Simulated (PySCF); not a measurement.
C2H8FNOSi. Atoms are numbered in the order given.

```xyz
14

Si     0.5506    -0.5965     0.2847
O      1.0719    -1.3423    -1.0910
F      1.6756     0.3968     0.9080
N     -0.7901     0.4166    -0.0604
C     -1.0756     1.6152     0.6899
C     -1.8472    -0.0139    -0.9416
H      0.3782    -1.6936     1.2626
H      1.1952    -0.7722    -1.8568
H     -1.2793     2.4662     0.0132
H     -1.9589     1.4997     1.3482
H     -0.2144     1.8888     1.3147
H     -1.5446    -0.9163    -1.4936
H     -2.7840    -0.2467    -0.3982
H     -2.0879     0.7674    -1.6874
```

Geometry: PBE0-D3(BJ)/def2-SVP. The values are those of a single conformer.

Method: ωB97X/def2-TZVP in PySCF.

ESP charges are fitted to the potential on shells at 1.4 to 2.0 van der Waals radii. Atomic charges (e):

| atom | meta-Löwdin | Mulliken | ESP fit | IAO |
|---|---|---|---|---|
| Si1 | 1.33 | 0.67 | 0.73 | 1.50 |
| O2 | -0.75 | -0.54 | -0.66 | -0.80 |
| F3 | -0.52 | -0.33 | -0.31 | -0.55 |
| N4 | -0.46 | -0.22 | -0.05 | -0.55 |
| C5 | -0.22 | -0.28 | -0.53 | -0.29 |
| C6 | -0.22 | -0.29 | -0.48 | -0.29 |
| H7 | -0.15 | -0.06 | -0.09 | -0.19 |
| H8 | 0.35 | 0.34 | 0.42 | 0.37 |
| H9 | 0.10 | 0.11 | 0.17 | 0.13 |
| H10 | 0.09 | 0.11 | 0.16 | 0.12 |
| H11 | 0.12 | 0.14 | 0.18 | 0.15 |
| H12 | 0.12 | 0.13 | 0.15 | 0.14 |
| H13 | 0.10 | 0.11 | 0.16 | 0.12 |
| H14 | 0.10 | 0.12 | 0.15 | 0.13 |

Task: Give the Mayer and Wiberg (Löwdin basis) orders of the bonds. (An estimate is asked for; the answer gives what the named calculation found.)

Result: 
```csv
bond,Mayer,Wiberg
Si1–O2,1.18,1.67
Si1–F3,1.06,1.66
Si1–N4,1.17,1.31
N4–C5,0.94,1.34
N4–C6,0.94,1.34
Si1–H7,0.96,0.91
O2–H8,0.87,1.01
C5–H9,0.97,0.92
C5–H10,0.97,0.92
C5–H11,0.97,0.91
C6–H12,0.97,0.91
C6–H13,0.97,0.92
C6–H14,0.97,0.92
```
